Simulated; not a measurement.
Basis sets compared for NiH2(SeMe2)2 (C₄H₁₄NiSe₂). The state is a singlet with charge 0. Geometry PBE-D4/def2-SVP. The program on 4 threads of Intel Xeon Platinum 8488C on a shared host; times are rough, and most runs start from earlier orbitals.

```xyz
21

Ni   -0.7380    0.4758   -0.8365
H    -1.5741    1.4954   -1.5773
H    -1.6303    0.5744   -2.0543
Se   -0.3458   -1.7057   -0.7167
C     1.5315   -2.0748   -0.1939
C    -0.1347   -2.4185   -2.5524
H     2.2220   -1.4675   -0.8089
H     1.7504   -3.1541   -0.3112
H     1.6329   -1.7892    0.8699
H     0.6472   -1.8495   -3.0896
H     0.1179   -3.4962   -2.5161
H    -1.1086   -2.2672   -3.0533
Se    0.3024    1.7347    0.6674
C     0.4357    0.8127    2.4184
C    -0.9585    3.1162    1.3180
H    -0.5475    0.3905    2.6993
H     0.7915    1.5218    3.1911
H     1.1706   -0.0054    2.2993
H    -1.8823    2.6363    1.6922
H    -0.4812    3.7235    2.1116
H    -1.2010    3.7469    0.4429
```

In the singlet, H2 and H3 lie 1.04 Å apart (atoms count from 1), so these atoms are partly bonded to each other.

Binding counts from free atoms (Ni triplet, H doublet, Se triplet, C triplet) in the same basis, without a counterpoise term.

```json
{"level": "PBE-D4/def2-SVP", "functions": "221", "energy (Eh)": "-6470.1998", "HOMO (eV)": "-3.23", "LUMO (eV)": "-0.44", "binding per atom (eV)": "3.58", "wall time": "2.8 s"}
{"level": "PBE0-D4/def2-SVP", "functions": "221", "energy (Eh)": "-6470.3497", "HOMO (eV)": "-4.59", "LUMO (eV)": "0.44", "binding per atom (eV)": "3.46", "wall time": "5.5 s"}
```

(1) Estimate the rows for PBE-D4/def2-TZVP (with forces), PBE0-D4/def2-TZVP (with forces).

## Answers

(1) 
```csv
level,functions,energy (Eh),HOMO (eV),LUMO (eV),binding per atom (eV),wall time
PBE-D4/def2-TZVP (with forces),349,-6471.2075,-3.65,-0.71,3.55,6.5 s
PBE0-D4/def2-TZVP (with forces),349,-6471.3457,-5.08,0.16,3.45,18 s
```
